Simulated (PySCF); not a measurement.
ClSi, charge +1, singlet, geometry from GFN2-xTB (a state made from the parent by changing its charge); PySCF with CASSCF(6,4)/6-31G.

The PySCF input:
```python
from pyscf import gto, scf, mcscf
import numpy

mol = gto.Mole()
mol.atom = '''
    Si   -0.000000   -0.000000   -1.052777
    Cl    0.000000    0.000000    0.866993
'''
mol.basis = '6-31g'
mol.charge = 1
mol.spin = 0
mol.verbose = 4
mol.build()

mf = scf.RHF(mol)
mf.kernel()
mc = mcscf.CASSCF(mf, 4, 6)
mc.fix_spin_(ss=0.0)
mc.kernel()
occ = numpy.linalg.eigvalsh(mc.fcisolver.make_rdm1(mc.ci, mc.ncas, mc.nelecas))[::-1]
ss = mc.fcisolver.spin_square(mc.ci, mc.ncas, mc.nelecas)[0]
print('natural occupations', occ.round(4), ' <S^2>', round(ss, 4))
```

Output, abridged:

```
PySCF version 2.14.0

[INPUT] verbose = 4
[INPUT] num. atoms = 2
[INPUT] num. electrons = 30
[INPUT] charge = 1
[INPUT] spin (= nelec alpha-beta = 2S) = 0
[INPUT] symmetry False subgroup None
[INPUT] Mole.unit = angstrom
[INPUT] Symbol           X                Y                Z      unit          X                Y                Z       unit  Magmom
[INPUT]  1 Si     0.000000000000   0.000000000000  -1.052777000000 AA    0.000000000000   0.000000000000  -1.989460200241 Bohr   0.0
[INPUT]  2 Cl     0.000000000000   0.000000000000   0.866993000000 AA    0.000000000000   0.000000000000   1.638379321915 Bohr   0.0

nuclear repulsion = 65.6037838902369
number of shells = 14
number of NR pGTOs = 92
number of NR cGTOs = 26
basis = 6-31g
ecp = {}

******** <class 'pyscf.scf.hf.RHF'> ********
method = RHF
initial guess = minao
damping factor = 0
level_shift factor = 0
DIIS = <class 'pyscf.scf.diis.CDIIS'>
diis_start_cycle = 1
diis_space = 8
diis_damp = 0
SCF conv_tol = 1e-09
SCF conv_tol_grad = None
SCF max_cycles = 50
direct_scf = True
direct_scf_tol = 1e-13
Set gradient conv threshold to 3.16228e-05
Initial guess from minao.
init E= -748.495998280416
  HOMO = -0.32773448148921  LUMO = -0.0323283964246057  gap/eV = 8.03841
cycle= 1 E= -747.999504028071  delta_E= 0.496  |g|= 0.288  |ddm|= 1.49
  HOMO = -0.721900608966838  LUMO = -0.299156810989154  gap/eV = 11.50344
cycle= 2 E= -748.041351243295  delta_E= -0.0418  |g|= 0.113  |ddm|= 0.877
  HOMO = -0.702745862529529  LUMO = -0.257122916471047  gap/eV = 12.12602
cycle= 3 E= -748.04576118592  delta_E= -0.00441  |g|= 0.0283  |ddm|= 0.19
  HOMO = -0.69358904913077  LUMO = -0.249196034691472  gap/eV = 12.09255
cycle= 4 E= -748.04603545367  delta_E= -0.000274  |g|= 0.00395  |ddm|= 0.0482
  HOMO = -0.693523759846257  LUMO = -0.249016694935154  gap/eV = 12.09565
cycle= 5 E= -748.046051059183  delta_E= -1.56e-05  |g|= 0.00131  |ddm|= 0.0129
  HOMO = -0.693506355378817  LUMO = -0.24911087447861  gap/eV = 12.09262
cycle= 6 E= -748.046053247201  delta_E= -2.19e-06  |g|= 0.000259  |ddm|= 0.00545
  HOMO = -0.693463549773445  LUMO = -0.249107693880641  gap/eV = 12.09154
cycle= 7 E= -748.046053326568  delta_E= -7.94e-08  |g|= 2.21e-05  |ddm|= 0.00128
  HOMO = -0.69345830226036  LUMO = -0.249106788249777  gap/eV = 12.09142
cycle= 8 E= -748.046053326876  delta_E= -3.08e-10  |g|= 1.76e-06  |ddm|= 7.04e-05
  HOMO = -0.693458245465688  LUMO = -0.249106674769129  gap/eV = 12.09142
Extra cycle  E= -748.046053326877  delta_E= -1.36e-12  |g|= 6.42e-07  |ddm|= 5.35e-06
converged SCF energy = -748.046053326877

******** <class 'pyscf.mcscf.mc1step.CASSCF'> ********
CAS (3e+3e, 4o), ncore = 12, nvir = 10
max_cycle_macro = 50
max_cycle_micro = 4
conv_tol = 1e-07
conv_tol_grad = None
orbital rotation max_stepsize = 0.02
orbital rotation threshold for CI restart = 0.01
augmented hessian ah_max_cycle = 30
augmented hessian ah_conv_tol = 1e-12
augmented hessian ah_linear dependence = 1e-14
augmented hessian ah_level shift = 1e-08
augmented hessian ah_start_tol = 2.5
augmented hessian ah_start_cycle = 3
augmented hessian ah_grad_trust_region = 3
kf_trust_region = 3
kf_interval = 4
ci_response_space = 4
ci_grad_trust_region = 3
with_dep4 0
natorb = False
canonicalization = True
sorting_mo_energy = False
ao2mo_level = 2
internal_rotation = False
******** <class 'pyscf.fci.addons.SpinPenaltyFCISolver'> ********
max. cycles = 50
conv_tol = 1e-08
davidson only = True
linear dependence = 1e-12
level shift = 0.001
max iter space = 12
nroots = 1
pspace_size = 400
spin = None
CASCI E = -748.051563727600  S^2 = 0.0000000
Set conv_tol_grad to 0.000316228
macro iter   1 ( 21 JK    4 micro), CASSCF E = -748.055450929334  dE = -3.88720173e-03  S^2 = 0.0000000
               |grad[o]|=0.0131  |grad[c]|=0.00641  |ddm|=0.0138  |maxRot[o]|=0.159
macro iter   2 ( 12 JK    3 micro), CASSCF E = -748.058023234363  dE = -2.57230503e-03  S^2 = 0.0000000
               |grad[o]|=0.0106  |grad[c]|=0.0176  |ddm|=0.00966  |maxRot[o]|=0.147
macro iter   3 ( 12 JK    3 micro), CASSCF E = -748.059386093438  dE = -1.36285908e-03  S^2 = 0.0000000
               |grad[o]|=0.00742  |grad[c]|=0.0188  |ddm|=0.00361  |maxRot[o]|=0.111
macro iter   4 ( 12 JK    3 micro), CASSCF E = -748.060036041324  dE = -6.49947886e-04  S^2 = 0.0000000
               |grad[o]|=0.00482  |grad[c]|=0.0135  |ddm|=0.00399  |maxRot[o]|=0.0868
macro iter   5 ( 12 JK    3 micro), CASSCF E = -748.060319778355  dE = -2.83737030e-04  S^2 = 0.0000000
               |grad[o]|=0.00331  |grad[c]|=0.00579  |ddm|=0.00415  |maxRot[o]|=0.0758
macro iter   6 (  7 JK    2 micro), CASSCF E = -748.060360944872  dE = -4.11665169e-05  S^2 = 0.0000000
               |grad[o]|=0.00174  |grad[c]|=0.00367  |ddm|=0.0013  |maxRot[o]|=0.0698
macro iter   7 (  7 JK    2 micro), CASSCF E = -748.060368186804  dE = -7.24193274e-06  S^2 = 0.0000000
               |grad[o]|=0.000806  |grad[c]|=0.00184  |ddm|=0.0005  |maxRot[o]|=0.0699
macro iter   8 (  7 JK    2 micro), CASSCF E = -748.060371820799  dE = -3.63399431e-06  S^2 = 0.0000000
               |grad[o]|=0.000511  |grad[c]|=0.00704  |ddm|=0.000336  |maxRot[o]|=0.0699
macro iter   9 (  5 JK    2 micro), CASSCF E = -748.060372691657  dE = -8.70858003e-07  S^2 = 0.0000000
               |grad[o]|=0.000277  |grad[c]|=0.00213  |ddm|=0.000195  |maxRot[o]|= 0.03
macro iter  10 (  6 JK    1 micro), CASSCF E = -748.060373010261  dE = -3.18604407e-07  S^2 = 0.0000000
               |grad[o]|=0.000147  |grad[c]|=0.00314  |ddm|=0.000157  |maxRot[o]|=0.0397
macro iter  11 (  3 JK    1 micro), CASSCF E = -748.060373023276  dE = -1.30154376e-08  S^2 = 0.0000000
               |grad[o]|=8.82e-05  |grad[c]|=2.7e-05  |ddm|=3.17e-05  |maxRot[o]|=0.00272
1-step CASSCF converged in  11 macro (104 JK  26 micro) steps
CASSCF canonicalization
Density matrix diagonal elements [1.99788927 1.9981303  1.95841058 0.04556984]
CASSCF energy = -748.060373023276
CASCI E = -748.060373023276  E(CI) = -9.55415299146648  S^2 = 0.0000000
natural occupations [2.     1.9961 1.9584 0.0455]  <S^2> 0.0
```
